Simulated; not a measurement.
All-electron atom: Re XXXI in [Kr] 4d8.75 5p0.25 (fractional occupations, a model configuration). Method: non-relativistic Kohn-Sham, BLYP, spin-polarised, spherical densities, point nucleus; open shells are filled with parallel spins first (spin-orbit coupling, left out, can overturn this in heavy ions); relativity is left out, which matters for an element this heavy; computed with a radial shooting solver on a logarithmic mesh with Libxc functionals.

Unscreened Slater integrals over Kohn-Sham orbitals (cm^-1). They are taken over the spin-up orbitals. Empty in this configuration: 4f.

F0(5p,5p): 244440
F2(5p,5p): 130510
F0(5p,4d): 295340
F2(5p,4d): 104180
G1(5p,4d): 29037
G3(5p,4d): 29893
F0(5p,4p): 294400
F2(5p,4p): 105320
G0(5p,4p): 22510
G2(5p,4p): 29697
F0(5p,4s): 294110
G1(5p,4s): 26721
F0(5p,4f): 298450
F2(5p,4f): 100190
G2(5p,4f): 27952
G4(5p,4f): 27304
F0(4d,4d): 451090
F2(4d,4d): 231260
F4(4d,4d): 157310
F0(4d,4p): 446930
F2(4d,4p): 230400
G1(4d,4p): 283870
G3(4d,4p): 182520
F0(4d,4s): 446280
G2(4d,4s): 218520
F0(4d,4f): 462030
F2(4d,4f): 231780
F4(4d,4f): 150900
G1(4d,4f): 241180
G3(4d,4f): 165610
G5(4d,4f): 121480
F0(4p,4p): 444110
F2(4p,4p): 233160
F0(4p,4s): 443490
G1(4p,4s): 300640
F0(4p,4f): 457790
F2(4p,4f): 231100
G2(4p,4f): 181710
G4(4p,4f): 133730
F0(4s,4s): 443100
F0(4s,4f): 457410
G3(4s,4f): 152210
F0(4f,4f): 482600
F2(4f,4f): 257300
F4(4f,4f): 168350
F6(4f,4f): 123330

Derived for the open shells (J is the average intra-shell exchange parameter used in DFT+U). 4d: Racah B = F2/49 - 5 F4/441 = 2936 cm^-1, C = 35 F4/441 = 12490 cm^-1, C/B = 4.25, F4/F2 = 0.680, J = (F2 + F4)/14 = 27760 cm^-1. 5p: J = F2/5 = 26100 cm^-1.

Time and hardware: the run behind this took 0.19 s of wall time on one thread (processor not recorded).
